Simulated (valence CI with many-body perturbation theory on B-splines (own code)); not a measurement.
## Level structure of Og LXIX

Calculated by relativistic CI+MBPT: four valence electrons over a frozen Dirac-Fock core [Kr] 4d10, a basis of 8 s, 8 p, 9 d, 9 f, 6 g, 3 h, 2 i functions for each j, with the one-electron correlation potential Σ1 (screened to all orders), the two-electron term Σ2, the three-electron term Σ3, Breit, model QED; selected single and double excitations, second order for the rest (own B-spline code, finite nucleus).

The last digits are not significant, and no measured levels were compared; by estimate large intervals hold to a few tenths of a per cent, small ones and those within an open d or f shell to about a per cent. Only levels of the ground parity were solved; by the run's estimate the other parity begins above the list, which can be wrong where configurations are misplaced. The start configuration was taken from a lighter ion of the sequence.

Levels 46 to 62 of 62, with energies above the lowest level, (4f5/2^4) J=4. "Leading %" is the weight of the configuration and term that name the level; weights of strongly mixed levels are sums over their largest components and can fall short. In the jj column 3d3/2^4 stands for four electrons in 3d with j = 3/2. Lifetimes count E1, E2, E3, M1 and M2 decay at the calculated energies, and are blank where another channel may lead or the interval is too uncertain; long ones can be off by a factor of two.

| No. | Configuration | Term | J | E (cm⁻¹) | Leading % | Second component | Leading jj | Lifetime |
| --- | --- | --- | --- | --- | --- | --- | --- | --- |
| 46 | 4f4 | 5D | 2 | 1077300 | 57 | 14 % 4f4 1D | 4f5/2^2 4f7/2^2 (98 %) | 336 ns |
| 47 | 4f4 | 3F | 3 | 1084700 | 47 | 24 % 4f4 3G | 4f5/2^2 4f7/2^2 (97 %) | 598 ns |
| 48 | 4f4 | 3H | 5 | 1085100 | 30 | 21 % 4f4 3G | 4f5/2^2 4f7/2^2 (95 %) | 733 ns |
| 49 | 4f4 | 3G | 4 | 1085800 | 50 | 27 % 4f4 3H | 4f5/2^2 4f7/2^2 (99 %) | 932 ns |
| 50 | 4f4 | 1L | 8 | 1090100 | 54 | 42 % 4f4 3K | 4f5/2^2 4f7/2^2 (100 %) |  |
| 51 | 4f4 | 3G | 3 | 1095600 | 35 | 20 % 4f4 1F | 4f5/2^2 4f7/2^2 (98 %) | 1.14 μs |
| 52 | 4f4 | 3K | 7 | 1108700 | 52 | 45 % 4f4 3I | 4f5/2^2 4f7/2^2 (100 %) | 1.02 μs |
| 53 | 4f4 | 5D | 0 | 1110400 | 58 | 30 % 4f4 1S | 4f5/2^2 4f7/2^2 (98 %) | 232 ns |
| 54 | 4f4 | 3H | 5 | 1140100 | 39 | 29 % 4f4 3I | 4f5/2^2 4f7/2^2 (97 %) | 813 ns |
| 55 | 4f4 | 1I | 6 | 1146600 | 52 | 28 % 4f4 3I | 4f5/2^2 4f7/2^2 (98 %) |  |
| 56 | 4f4 | 3G | 3 | 1150700 | 45 | 26 % 4f4 3D | 4f5/2^2 4f7/2^2 (98 %) | 507 ns |
| 57 | 4f4 | 3G | 4 | 1160000 | 29 | 27 % 4f4 3F | 4f5/2^2 4f7/2^2 (98 %) | 1.01 μs |
| 58 | 4f4 | 3P | 2 | 1160800 | 32 | 28 % 4f4 3F | 4f5/2^2 4f7/2^2 (97 %) |  |
| 59 | 4f4 | 3P | 1 | 1184600 | 43 | 43 % 4f4 3D | 4f5/2^2 4f7/2^2 (97 %) | 460 ns |
| 60 | 4f4 | 3H | 4 | 1228600 | 50 | 19 % 4f4 1G | 4f5/2^2 4f7/2^2 (96 %) | 510 ns |
| 61 | 4f4 | 3F | 2 | 1244000 | 55 | 31 % 4f4 3P | 4f5/2^2 4f7/2^2 (96 %) | 378 ns |
| 62 | 4f4 | 3H | 6 | 1259800 | 69 | 19 % 4f4 1I | 4f5/2^2 4f7/2^2 (97 %) | 1.01 μs |

Where two levels of one J and parity lie close, their mixing, g and order are uncertain.

The calculation behind this took 4.3 min of wall time on one thread of Arm Neoverse V1. The host was shared, so the time is rough.
